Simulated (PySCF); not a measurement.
**How methods differ on the ionisation energy of U(66+)**

U(66+) [Ar] 3d8 (3F) → U(67+) [Ar] 3d7 (4F), as a difference of total energies. Calculation: PySCF 2.14, in an even-tempered Gaussian basis (17 s from 20 bohr⁻², ratio 2.5; 13 p from 26 bohr⁻², ratio 2.5; 7 d from 26 bohr⁻², ratio 2.5; 4 f from 100 bohr⁻², ratio 2.7; 3 g from 150 bohr⁻², ratio 2.7); the spin-free X2C one-electron Hamiltonian (Gaussian nucleus). Correlated levels: outer shells: [Ne] frozen; virtual orbitals above 40 to 60 times the deepest correlated orbital energy dropped. The calculations carry no spin-orbit coupling.

| method | ionisation energy (eV) |
| --- | --- |
| UHF | 7808.2 |
| LDA | 7806.9 |
| PBE | 7807.3 |
| PBE0 | 7808.1 |
| r2SCAN | 7810.1 |
| M06-2X | 7811.3 |
| BP86 | 7808.1 |
| MP2 (outer shells) | 7809.7 |
| SCS-MP2 (outer shells) | 7809.7 |

Spin-orbit coupling is strong in these open shells (close to jj coupling). The scalar numbers leave it out and a first-order estimate fails, so it can dominate the gap to the real levels.

Breit and QED terms and the two-electron picture change are absent.

For comparison: 7730 ± 40 eV (theoretical estimate listed by NIST; NIST Atomic Spectra Database, ionization energies).
